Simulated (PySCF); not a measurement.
C2H5FO2Si, SMILES FC1([SiH3])OCO1.

Geometry optimised at PBE0-D3(BJ)/def2-SVP. The structure was generated by enumeration, and PubChem lists no compound with its InChIKey, so it may never have been made.

Computed with PBE/def2-TZVP (PySCF).

Gas-phase values at a fixed geometry.

```json
{
  "total_energy": "-618.59799 hartree",
  "point_group": "Cs",
  "highest_occupied_level": "-6.53 eV",
  "lowest_empty_level": "-0.58 eV",
  "orbital_gap": "5.96 eV",
  "dipole_moment": "1.66 D",
  "quadrupole, principal values (traceless, Buckingham form, about the centre of nuclear charge)": "-5.98, -2.36, 8.34 D·Å",
  "mean_static_polarisability": "59.2 bohr³ (8.77 Å³)",
  "polarisability_principal_values": "49.7, 55.2, 72.7 bohr³"
}
```
